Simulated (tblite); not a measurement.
Species: C6H12OSi2.
Cartesian coordinates in Å at the GFN2-xTB level; atoms count from 1:
```
atom  x, y, z in Å
C1     2.9356    0.6059    0.2248
C2     2.0481   -0.3479    0.0117
C3     0.8116   -0.5480    0.8254
C4    -0.4757   -0.2352    0.0376
Si5   -0.6652   -1.3356   -1.5151
C6    -0.4985    1.1950   -0.4200
C7    -1.5439    1.9070   -0.0345
O8    -2.4833    1.2962    0.7559
Si9   -2.0503   -0.2435    1.1446
H10    2.8246    1.3106    1.0335
H11    3.8107    0.7260   -0.3918
H12    2.1813   -1.0435   -0.8070
H13    0.7681   -1.5883    1.1625
H14    0.8583    0.0930    1.7107
H15   -0.4419   -2.7318   -1.1262
H16   -2.0144   -1.1706   -2.0567
H17    0.2902   -0.9564   -2.5591
H18    0.2940    1.5941   -1.0291
H19   -1.7678    2.9347   -0.2687
H20   -3.1272   -1.1293    0.7248
H21   -1.7632   -0.3153    2.5762
```

Method: GFN2-xTB as coded in tblite; computed harmonic values from a numerical Hessian at the method's own geometry, unscaled. The method is semi-empirical: single wavenumbers can be off by several per cent or more. Modes of hydrogen on silicon can be 10 to 20 % off. One conformer, not necessarily the lowest.

Harmonic wavenumbers (cm⁻¹): 50.5, 58.6, 81.9, 126.6, 157.7, 205.4, 223.5, 266.6, 301.6, 398.3, 440.6, 456.7, 489.1, 519.5, 554.0, 555.8, 578.5, 655.3, 690.2, 710.8, 766.2, 781.3, 789.6, 799.5, 815.0, 819.6, 831.1, 873.1, 898.5, 936.7, 947.2, 1023.8, 1041.8, 1059.9, 1097.1, 1141.0, 1164.6, 1225.4, 1271.2, 1276.5, 1316.0, 1417.0, 1481.1, 1677.1, 1715.0, 2237.2, 2247.4, 2266.9, 2277.6, 2332.4, 2935.5, 2951.6, 3050.1, 3092.4, 3093.2, 3117.2, 3118.3.

A = 1631, B = 909.6, C = 764.7 MHz; mass 156.043 u (most abundant isotopes); point group C1, symmetry number 1.

Q: What is the zero-point energy?

A: ½Σν̃ = 33703 cm⁻¹ = 96.36 kcal/mol.

Q: What is S at 298.15 K and 1 bar for an ideal gas of classical rigid rotors and harmonic oscillators?

A: Translation 41.07, rotation 30.03, vibration 34.71: S = 105.8 cal/(mol K).

Q: And Cp and H(298.15 K) − H(0)?

A: Cp = 46.49 cal/(mol K), of which vibrations give 38.54 (their classical limit is 57 R = 113.3); H(298.15 K) − H(0) = 7.93 kcal/mol without the zero-point energy, 5.56 from vibrations.

Q: Which modes carry the vibrational entropy at 298.15 K?

A: 50.5 cm⁻¹: 4.80; 58.6 cm⁻¹: 4.50; 81.9 cm⁻¹: 3.84; 126.6 cm⁻¹: 3.00; 157.7 cm⁻¹: 2.58; 205.4 cm⁻¹: 2.08 cal/(mol K); the other 51 give 13.91 together.

Q: What must be added to the electronic energy to get the Gibbs energy at 298.15 K and 1 bar?

A: ZPE + [H(298.15 K) − H(0)] − T·S = 96.36 + 7.93 − 31.55 = 72.74 kcal/mol.

Q: How do the functions run with temperature in this model?

A: 
| T (K) | S (cal/(mol K)) | Cp (cal/(mol K)) | H − H(0) (kcal/mol) | G − H(0) (kcal/mol) | ln q(vib) |
| --- | --- | --- | --- | --- | --- |
| 50 | 60.6 | 14.1 | 0.52 | -2.51 | 0.61 |
| 100 | 72.3 | 20.2 | 1.38 | -5.85 | 2.02 |
| 373.15 | 117.3 | 55.6 | 11.77 | -31.98 | 10.46 |
| 500 | 135.3 | 68.0 | 19.65 | -48.02 | 14.48 |
| 750 | 166.3 | 84.3 | 38.86 | -85.85 | 22.13 |
| 1000 | 192.1 | 94.7 | 61.32 | -130.73 | 29.17 |

q(vib) and H(0) count from the zero-point level.

Hindered rotation and anharmonicity are outside this model. Other conformers, if any are populated, would add a mixing term that is left out. The structure is chiral; the term R ln 2 for an equal mix with its mirror image is left out.

Cost: the GFN2-xTB harmonic vibrations run behind this (21 atoms in its input) took 1.1 s (wall time) on one thread of Arm Neoverse V1. The host was shared, so the time is rough.
